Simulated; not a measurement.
All-electron atom: U4+ in [Rn] 7p2 (not the ground configuration). Method: Dirac Kohn-Sham, PBE, spin-unpolarised, spherical densities, finite nucleus; open shells are shared between the two j in proportion to 2j + 1; Fermi nuclear charge, rms radius 5.8571 fm; computed with a radial shooting solver on a logarithmic mesh with Libxc functionals.

X-ray form factor f0, the Fourier transform of the density (f0(0) = 88):

| sin(theta)/lambda (1/angstrom) | f0 (electrons) |
|---|---|
| 0.05 | 86.836 |
| 0.1 | 83.866 |
| 0.15 | 80.094 |
| 0.2 | 76.169 |
| 0.25 | 72.275 |
| 0.3 | 68.461 |
| 0.4 | 61.402 |
| 0.5 | 55.429 |
| 0.6 | 50.357 |
| 0.8 | 41.958 |
| 1 | 35.425 |
| 1.25 | 29.199 |
| 1.5 | 24.339 |
| 2 | 17.745 |

Timing: the run behind this took 0.16 s of wall time on one thread (processor not recorded).
